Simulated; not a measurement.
Neutral thorium, configuration [Rn] 6d2 7s2. Method: Dirac Kohn-Sham, BLYP, spin-unpolarised, spherical densities, point nucleus; open shells fill j = l - 1/2 first; computed with a radial shooting solver on a logarithmic mesh with Libxc functionals.

Unscreened Slater integrals over Kohn-Sham orbitals (hartree). Large and small components are both included. Empty in this configuration: 6d5/2.

| integral | value |
|---|---|
| F0(6d3/2,6d3/2) | 0.29365 |
| F2(6d3/2,6d3/2) | 0.15108 |
| F0(6d3/2,7s1/2) | 0.24486 |
| G2(6d3/2,7s1/2) | 0.091142 |
| F0(6d3/2,6p3/2) | 0.34930 |
| F2(6d3/2,6p3/2) | 0.16225 |
| G1(6d3/2,6p3/2) | 0.17929 |
| G3(6d3/2,6p3/2) | 0.11141 |
| F0(6d3/2,6p1/2) | 0.35906 |
| G1(6d3/2,6p1/2) | 0.14130 |
| F0(6d3/2,6d5/2) | 0.28504 |
| F2(6d3/2,6d5/2) | 0.14597 |
| G2(6d3/2,6d5/2) | 0.14564 |
| G4(6d3/2,6d5/2) | 0.095445 |
| F0(7s1/2,7s1/2) | 0.21964 |
| F0(7s1/2,6p3/2) | 0.26958 |
| G1(7s1/2,6p3/2) | 0.029620 |
| F0(7s1/2,6p1/2) | 0.27350 |
| G1(7s1/2,6p1/2) | 0.018158 |
| F0(7s1/2,6d5/2) | 0.24032 |
| G2(7s1/2,6d5/2) | 0.096387 |
| F0(6p3/2,6p3/2) | 0.46169 |
| F2(6p3/2,6p3/2) | 0.25191 |
| F0(6p3/2,6p1/2) | 0.48849 |
| G2(6p3/2,6p1/2) | 0.25333 |
| F0(6p3/2,6d5/2) | 0.33478 |
| F2(6p3/2,6d5/2) | 0.14974 |
| G1(6p3/2,6d5/2) | 0.15785 |
| G3(6p3/2,6d5/2) | 0.098306 |
| F0(6p1/2,6p1/2) | 0.52276 |
| F0(6p1/2,6d5/2) | 0.34315 |
| G3(6p1/2,6d5/2) | 0.076445 |
| F0(6d5/2,6d5/2) | 0.27716 |
| F2(6d5/2,6d5/2) | 0.14183 |
| F4(6d5/2,6d5/2) | 0.092779 |

Run time: the run behind this took 0.17 s of wall time on one thread (processor not recorded).
